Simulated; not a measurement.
Species: Ce V. Configuration: [Kr] 4d10 5p6 6s2 (not the ground configuration).

Calculated with a radial shooting solver on a logarithmic mesh with Libxc functionals: Dirac Kohn-Sham, XLYP, spin-unpolarised, spherical densities, point nucleus.

Energy parts (hartree):
| part | energy |
|---|---|
| total | -8860.0655 |
| kinetic | 9507.2029 |
| electron-nucleus | -21468.0854 |
| Hartree | 3310.1501 |
| exchange-correlation | -209.3331 |

Orbitals (lengths in bohr, moments of r in powers of bohr; r(max) is where P^2 peaks; r(90%) holds 90 % of the orbital's charge):
| orbital | occ. | eigenvalue (hartree) | r(max) | r(90%) | <r> | small-component weight |
|---|---|---|---|---|---|---|
| 1s1/2 | 2 | -1481.136 | 0.01573 | 0.0443 | 0.02457 | 4.61e-02 |
| 2s1/2 | 2 | -238.8977 | 0.08921 | 0.163 | 0.1047 | 1.00e-02 |
| 2p1/2 | 2 | -225.6725 | 0.06797 | 0.145 | 0.08794 | 1.00e-02 |
| 2p3/2 | 4 | -209.2530 | 0.07323 | 0.153 | 0.09415 | 9.44e-03 |
| 3s1/2 | 2 | -53.19064 | 0.2549 | 0.409 | 0.2783 | 3.07e-03 |
| 3p1/2 | 2 | -47.59268 | 0.2416 | 0.403 | 0.2681 | 3.01e-03 |
| 3p3/2 | 4 | -44.36672 | 0.2530 | 0.420 | 0.2802 | 2.84e-03 |
| 3d3/2 | 4 | -34.57895 | 0.2033 | 0.394 | 0.2514 | 2.72e-03 |
| 3d5/2 | 6 | -33.88644 | 0.2066 | 0.399 | 0.2552 | 2.67e-03 |
| 4s1/2 | 2 | -12.46542 | 0.5922 | 0.911 | 0.6346 | 9.56e-04 |
| 4p1/2 | 2 | -10.38010 | 0.6012 | 0.948 | 0.6523 | 8.91e-04 |
| 4p3/2 | 4 | -9.67656 | 0.6252 | 0.986 | 0.6788 | 8.38e-04 |
| 4d3/2 | 4 | -6.24414 | 0.6442 | 1.09 | 0.7283 | 6.99e-04 |
| 4d5/2 | 6 | -6.11899 | 0.6520 | 1.10 | 0.7373 | 6.85e-04 |
| 5s1/2 | 0 | -3.26651 | 1.322 | 2.01 | 1.420 | 2.51e-04 |
| 5p1/2 | 2 | -2.62917 | 1.418 | 2.20 | 1.542 | 2.15e-04 |
| 5p3/2 | 4 | -2.49607 | 1.472 | 2.28 | 1.600 | 2.02e-04 |
| 5d3/2 | 0 | -1.56468 | 1.761 | 2.86 | 1.967 | 1.38e-04 |
| 5d5/2 | 0 | -1.54603 | 1.781 | 2.89 | 1.988 | 1.36e-04 |
| 6s1/2 | 2 | -1.23653 | 2.804 | 4.10 | 2.930 | 7.67e-05 |
| 6p1/2 | 0 | -1.03585 | 3.101 | 4.55 | 3.246 | 6.50e-05 |
| 6p3/2 | 0 | -1.00232 | 3.201 | 4.69 | 3.343 | 6.21e-05 |

The highest occupied level is 6s1/2 at -33.648 eV. The configuration is held as typed, so some empty levels lie below it. Summed over all electrons, <r^2> = 47.60 bohr^2, which gives a Langevin (diamagnetic) susceptibility term of -37.7 x 10^-6 cm^3/mol.

Run time: the calculation behind this took 0.18 s of wall time on one thread (processor not recorded).
